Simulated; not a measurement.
Computed order of ionisation of meitnerium. At each step one electron was removed from each of the four highest sub-shells of the ion before, moves of one valence electron (up to charge 6) and the configuration listed by NIST were tried, and the lowest configuration was kept. Code: a radial shooting solver on a logarithmic mesh with Libxc functionals. Model: Dirac Kohn-Sham, PBE, spin-unpolarised, spherical densities, finite nucleus; Fermi nuclear charge, rms radius of each element as measured or else 0.836 A^(1/3) + 0.57 fm. Sub-shells are occupied by j as written (lower j first in brackets).

species	lowest configuration found	NIST configuration	margin to the next tried (eV)	IE (eV)	NIST IE (eV)	kind
Mt14+	[Hg] 5f(5/2: 6, 7/2: 7) 6p(1/2: 2, 3/2: 0)	differs (not computed)	5.447	296.02	318	theory
Mt15+	[Hg] 5f(5/2: 6, 7/2: 6) 6p(1/2: 2, 3/2: 0)	differs (not computed)	5.622	324.48	346	theory
Mt16+	[Hg] 5f(5/2: 6, 7/2: 5) 6p(1/2: 2, 3/2: 0)	differs (not computed)	5.799	353.60	386	theory
Mt17+	[Hg] 5f(5/2: 6, 7/2: 4) 6p(1/2: 2, 3/2: 0)	differs (not computed)	5.978	383.38	406	theory
Mt18+	[Hg] 5f(5/2: 6, 7/2: 3) 6p(1/2: 2, 3/2: 0)	differs (not computed)	4.545	413.79	445	theory
Mt19+	[Hg] 5f(5/2: 6, 7/2: 2) 6p(1/2: 2, 3/2: 0)	-	0.235	440.58	-	
Mt20+	[Hg] 5f(5/2: 6, 7/2: 2) 6p(1/2: 1, 3/2: 0)	-	4.234	464.83	-	
Mt21+	[Hg] 5f(5/2: 6, 7/2: 2)	-	6.983	499.14	-	
Mt22+	[Hg] 5f(5/2: 6, 7/2: 1)	-	6.730	531.63	-	
Mt23+	[Hg] 5f(5/2: 6, 7/2: 0)	-	6.921	571.80	-	
Mt24+	[Hg] 5f(5/2: 5, 7/2: 0)	-	16.115	605.81	-	
Mt25+	[Hg] 5f(5/2: 4, 7/2: 0)	-	11.298	640.37	-	
Mt26+	[Hg] 5f(5/2: 3, 7/2: 0)	-	6.325	675.48	-	
Mt27+	[Hg] 5f(5/2: 2, 7/2: 0)	-	1.200	707.06	-	

Reference values: NIST Atomic Spectra Database (exp. = measured, semi-emp. = semi-empirical, theory = theoretical value adopted there). Spin polarisation and multiplet splitting are left out, so open shells lie too high by an amount that depends on their filling.

Beside tabulated values, note that spin-unpolarised runs miss the spin-polarisation part of the exchange energy of open shells.

Timing: 15 timed runs behind this needed 0.19 to 0.36 s of wall time each (median 0.22 s), on one thread (processor not recorded).
